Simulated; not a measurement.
Computed with an electronic-structure code on PBE0-D4/def2-TZVP structures; ΔE is electronic, products minus reactants. CCSD(T)/CBS adds triple-zeta CCSD(T) − MP2 to the extrapolated MP2 energy (def2 sets, frozen cores). DFT in def2-TZVPP. Each species was taken in one conformer, which may not be the lowest.

Consider the isomerisation: `CC(C)([SiH3])S` → `CCC[SiH2]S`.

```
          level  ΔE (kcal/mol)
        PBE0-D4          -27.0
        ωB97X-V          -26.2
CCSD/def2-TZVPP          -26.5
   HF/CBS(def2)          -30.1
```

Q: What does CCSD(T)/CBS give? (Best estimate.)

A: the program gave: -25.9 kcal/mol. The listed levels differ from it by -1.1, -0.3, -0.6, -4.2 kcal/mol.

Largest T1 diagnostic among the species: 0.010.

In def2-TZVPP, CCSD(T) changes the Hartree–Fock value by +4.5 kcal/mol (the triples alone add +0.9 kcal/mol) and MP2 changes it by +5.0 kcal/mol. The D4 term adds +2.3 kcal/mol with B3LYP and +1.1 kcal/mol with PBE0; it sums over pairs of atoms, weighted by their polarisabilities, and B3LYP, whose exchange is more repulsive, gets the larger term.

B3LYP here is the variant with VWN-RPA as its local correlation; programs differ in this.

CCSD(T)/CBS has its own doubt, a few kJ/mol and more with outer-core shells, so smaller differences from it don't rank the levels.

Wall times of runs on species here (15 atoms): PBE0-D4/def2-TZVPP single point (2 runs), 2 to 4.2 s each; PBE0-D4/def2-TZVP relaxation (2 runs), 12 to 15 s each. They ran on one NVIDIA H100 GPU, with 2 threads of AMD EPYC 7R13. The hosts and some GPUs were shared with other jobs. The program was a development build.
